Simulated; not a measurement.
Results of a calculation; reference values are marked as such.
Sn V, 46 electrons, occupied as [Ar] 3d10 4s1 4p6 4d10 5s1 (not the ground configuration). Code: a radial shooting solver on a logarithmic mesh with Libxc functionals. Model: scalar-relativistic Kohn-Sham, LDA (Slater exchange, Perdew-Wang correlation), spin-unpolarised, spherical densities, finite nucleus; Fermi nuclear charge, rms radius 4.6519 fm.

Unscreened Slater integrals over Kohn-Sham orbitals (eV).

| integral | value |
|---|---|
| F0(5s,5s) | 12.395 |
| F0(5s,4d) | 14.934 |
| G2(5s,4d) | 2.1359 |
| F0(5s,4p) | 15.321 |
| G1(5s,4p) | 1.1820 |
| F0(5s,4s) | 15.461 |
| G0(5s,4s) | 0.80888 |
| F0(4d,4d) | 23.654 |
| F2(4d,4d) | 11.948 |
| F4(4d,4d) | 7.9026 |
| F0(4d,4p) | 25.562 |
| F2(4d,4p) | 12.910 |
| G1(4d,4p) | 16.407 |
| G3(4d,4p) | 10.126 |
| F0(4d,4s) | 26.304 |
| G2(4d,4s) | 12.395 |
| F0(4p,4p) | 28.019 |
| F2(4p,4p) | 14.691 |
| F0(4p,4s) | 29.006 |
| G1(4p,4s) | 19.712 |
| F0(4s,4s) | 30.121 |

Cost: the run behind this took 0.11 s of wall time on one thread (processor not recorded).
